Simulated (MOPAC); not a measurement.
MOPAC input (AM1):

```
AM1 FORCE THERMO(298,298) PRECISE LET GEO-OK AUX(PRECISION=9) THREADS=1
FRb

Rb    0.00000000 1    0.00000000 1   -0.41813469 1
F    -0.00000000 1    0.00000000 1    1.85180064 1
```

Output:

```
 *******************************************************************************
 **                                                                           **
 **                              MOPAC v23.2.5                                **
 **                                                                           **
 *******************************************************************************
 ** MOPAC's Digital Object Identifier: https://doi.org/10.5281/zenodo.6511958 **
 **                                                                           **
 ** Please cite the open-source release paper for use of this MOPAC version:  **
 ** J. E. Moussa and J. J. P. Stewart (2026)                                  **
 ** MOPAC: An open-source semiempirical molecular orbital program             **
 ** J. Open Source Softw., 11(119), 8025, https://doi.org/10.21105/joss.08025 **
 *******************************************************************************

                              AM1 CALCULATION RESULTS

 *******************************************************************************
 *  AM1        - The AM1 Hamiltonian to be used
 *  GEO-OK     - OVERRIDE INTERATOMIC DISTANCE AND OTHER SAFETY CHECKS
 *  LET        - OVERRIDE SOME SAFETY CHECKS
 *  PRECISE    - TIGHTER CRITERIA TO BE USED
 *  FORCE      - FORCE CALCULATION SPECIFIED
 *  AUX        - OUTPUT AUXILIARY INFORMATION
 *  THERMO     - THERMODYNAMIC QUANTITIES TO BE CALCULATED
 *******************************************************************************
AM1 FORCE THERMO(298,298) PRECISE LET GEO-OK AUX(PRECISION=9) THREADS=1
 FRb

   ATOM   CHEMICAL          X               Y               Z
  NUMBER   SYMBOL      (ANGSTROMS)     (ANGSTROMS)     (ANGSTROMS)

     1      Rb          0.00000000  *   0.00000000  *  -0.41813469  *
     2       F         -0.00000000  *   0.00000000  *   1.85180064  *

          CARTESIAN COORDINATES

    NO.       ATOM           X           Y           Z

     1        Rb          0.0000      0.0000     -0.4181
     2         F         -0.0000      0.0000      1.8518

  F: (AM1): M.J.S. DEWAR AND E. G. ZOEBISCH, THEOCHEM, 180, 1 (1988).
 Rb: (AM1): J. J. P. STEWART, J. MOL. MOD., 10, 155-164 (2004)

           Empirical Formula: Rb F  =     2 atoms

      MOLECULAR POINT GROUP   :   C*v

      RHF CALCULATION, NO. OF DOUBLY OCCUPIED LEVELS = 4

          HEAT OF FORMATION =     -61.755033 KCALS/MOLE

          CARTESIAN COORDINATE DERIVATIVES

   NUMBER  ATOM         X            Y            Z

     1      Rb      0.006322     0.000000     0.000000
     2       F     -0.006322     0.000000     0.000000

 DIPOLE           X         Y         Z       TOTAL
 POINT-CHG.    -8.865     0.000     0.000     8.865
 HYBRID        -0.024    -0.000    -0.000     0.024
 SUM           -8.889    -0.000     0.000     8.889

          GRADIENT NORM =   0.00894

          MOLECULAR WEIGHT =  104.47

          ROTATIONAL CONSTANTS IN CM(-1)

          A =    0.00000000   B =    0.21048724   C =    0.21048724

           PRINCIPAL MOMENTS OF INERTIA IN UNITS OF 10**(-40)*GRAM-CM**2

          A =        0.0000   B =      132.9903   C =      132.9903

          ORIENTATION OF MOLECULE IN FORCE CALCULATION

    NO.       ATOM         X         Y         Z

     1         Rb      -0.4128    0.0000    0.0000
     2          F       1.8571    0.0000   -0.0000

    FIRST DERIVATIVES WILL BE USED IN THE CALCULATION OF SECOND DERIVATIVES

    FOR POINT-GROUP C*v  THERE ARE  84 UNIQUE SYMMETRY FUNCTIONS.

(To convert to Hartree/Bohr^2, multiply by (10^(-21) x N x a0^2)/(4.184 x 627.51) =  0.0642)

           FORCE MATRIX IN MILLIDYNES/ANGSTROM

                 Rb  1       F  2
 ------------------------------
    Rb    1   1.600555
     F    2   1.600529   1.600504

          HEAT OF FORMATION =     -61.755033 KCALS/MOLE

          ZERO POINT ENERGY       0.598 KCAL/MOL

           NORMAL COORDINATE ANALYSIS (Total motion = 1 Angstrom)

   Root No.       1

                 1 Sig

                 418.1

           1   -0.1819
           2    0.0000
           3    0.0000
           4    0.8181
           5   -0.0000
           6   -0.0000

           MASS-WEIGHTED COORDINATE ANALYSIS (NORMAL COORDINATES)

   Root No.       1

                 1 Sig

                 418.1

           1   -0.4265
           2    0.0000
           3    0.0000
           4    0.9045
           5   -0.0000
           6   -0.0000

          DESCRIPTION OF VIBRATIONS

 VIBRATION          1    1Sig        ATOM PAIR     ENERGY CONTRIBUTION    RADIAL
 FREQUENCY           418.06         Rb1 -- F 2        +100.0% (100.0%)    100.0%
 TRANSITION DIPOLE   2.6652
 TRAVEL (Ang.)       0.1019
 REDUCED MASS       15.5433
 EFFECTIVE MASS     27.5344
 FORCE CONSTANT      1.6005

      SYMMETRY NUMBER FOR POINT-GROUP C*v =  1

          SYSTEM IS A GROUND STATE

 FRb

          MOLECULE IS LINEAR

          THERE ARE  1 GENUINE VIBRATIONS IN THIS SYSTEM
          THIS THERMODYNAMICS CALCULATION IS LIMITED TO
          MOLECULES WHICH HAVE NO INTERNAL ROTATIONS

                    CALCULATED THERMODYNAMIC PROPERTIES
                                          *
   TEMP. (K)   PARTITION FUNCTION   H.O.F.    ENTHALPY  HEAT CAPACITY ENTROPY
                                   KCAL/MOL   CAL/MOLE    CAL/K/MOL  CAL/K/MOL

 298.00  VIB.     0.1153D+01                   183.1447     1.4306     0.8979
         ROT.     0.9840D+03                   592.1869     1.9872    15.6823
         INT.     0.1135D+04                   775.3316     3.4178    16.5802
         TRA.     0.1032D+28                  1480.4672     4.9680    39.8460
         TOT.                      -61.755    2255.7988     8.3858    56.4262

   *: NOTE: HEATS OF FORMATION ARE RELATIVE TO THE
            ELEMENTS IN THEIR STANDARD STATE AT 298K
              (=  Standard Enthalpy of Formation).

            Hvib:  Zero-point energy is not included.
                   frequencies of less than zero cm-1 are not included.
            Hrot = (3/2)RT
            Htra = (3/2)RT + pV = (5/2)RT

            Heat capacity is Cp, not Cv

          For more information, see: HTTP://OpenMOPAC.net/Manual/thermochemistry.html

           FORCE CONSTANT IN CARTESIAN COORDINATES (Millidynes/A)

    ATOM   CHEMICAL       X               Y               Z
   NUMBER   SYMBOL  FORCE CONSTANT  FORCE CONSTANT  FORCE CONSTANT

      1      Rb        1.600529        0.000156        0.000156
      2       F        1.600529        0.000156        0.000156

 **********************
 *                    *
 * JOB ENDED NORMALLY *
 *                    *
 **********************

 == MOPAC DONE ==
```
